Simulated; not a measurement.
Species: the thorium ion Th2+. Configuration: [Rn] 5f1 6d1.

All-electron calculation, scalar-relativistic Kohn-Sham, r2SCAN, spin-polarised, spherical densities, finite nucleus; open shells are filled with parallel spins first (spin-orbit coupling, left out, can overturn this in heavy ions); meta-GGA in the generalised Kohn-Sham scheme; Fermi nuclear charge, rms radius 5.7848 fm. Program: a radial shooting solver on a logarithmic mesh with Libxc functionals.

Energy parts (eV):
| part | energy |
|---|---|
| total | -719359.29 |
| kinetic | 837637.40 |
| electron-nucleus | -1812538.65 |
| Hartree | 267888.26 |
| exchange-correlation | -12346.30 |

Orbitals (lengths in bohr, moments of r in powers of bohr; r(90%) holds 90 % of the orbital's charge):
orbital  occ.  eigenvalue (eV)   <1/r>      <r>  r(90%)
1s down     1        -110045.3   117.9  0.01410  0.0261
1s up       1        -110045.3   117.9  0.01410  0.0261
2s up       1        -20449.45   27.80  0.05922  0.0924
2s down     1        -20449.42   27.80  0.05922  0.0924
2p up       3        -17122.39   23.49  0.05487  0.0897
2p down     3        -17122.38   23.49  0.05487  0.0897
3s up       1        -5145.856   10.28   0.1526   0.224
3s down     1        -5145.759   10.28   0.1526   0.224
3p up       3        -4213.320   9.053   0.1564   0.234
3p down     3        -4213.219   9.054   0.1564   0.234
3d up       5        -3372.499   8.411   0.1423   0.220
3d down     5        -3372.414   8.411   0.1423   0.220
4s up       1        -1308.409   4.468   0.3317   0.474
4s down     1        -1308.347   4.468   0.3317   0.474
4p up       3        -1002.332   3.958   0.3561   0.514
4p down     3        -1002.288   3.957   0.3561   0.514
4d up       5        -682.5217   3.571   0.3705   0.548
4d down     5        -682.4688   3.571   0.3705   0.548
4f up       7        -340.6890   3.219   0.3704   0.576
4f down     7        -340.5915   3.219   0.3704   0.576
5s up       1        -295.7251   1.983   0.6999   0.988
5s down     1        -295.3791   1.985   0.6995   0.988
5p up       3        -202.7975   1.718   0.7867    1.12
5p down     3        -202.3185   1.720   0.7861    1.12
5d up       5        -101.4353   1.414   0.9329    1.36
5d down     5        -100.7978   1.416   0.9319    1.36
6s up       1         -57.1713  0.8399    1.562    2.22
6s down     1         -56.3670  0.8414    1.560    2.22
6p up       3         -34.9884  0.6756    1.902    2.73
6p down     3         -33.9822  0.6801    1.891    2.71
6d up       1         -13.9145  0.4472    2.832    4.21
5f up       1         -13.6112  0.8113    1.662    2.74
5f down     0         -12.4426  0.8304    1.614    2.63
6d down     0         -12.1623  0.4581    2.794    4.20

The highest occupied level is 5f up at -13.611 eV. Spin moment in Bohr magnetons: 2. The density falls to 0.001 e/bohr^3 at r = 4.12 bohr. The spin density at the nucleus is -14.52 e/bohr^3 (1s 0.08, 2s -0.64, 3s -2.03, 4s 3.25, 5s -10.48, 6s -4.70). The electron density at the nucleus is 5.725e+06 e/bohr^3 (large components only). For comparison, the ionisation energy in NIST's Atomic Spectra Database is 18.32 eV (semi-empirical). In exact Kohn-Sham theory the highest level is minus the ionisation energy, but local and semilocal functionals leave it too shallow, through self-interaction and a potential that decays too fast; potentials with the right tail come closer.

Timing: the calculation behind this needed 0.28 s (wall time) on one thread (processor not recorded).
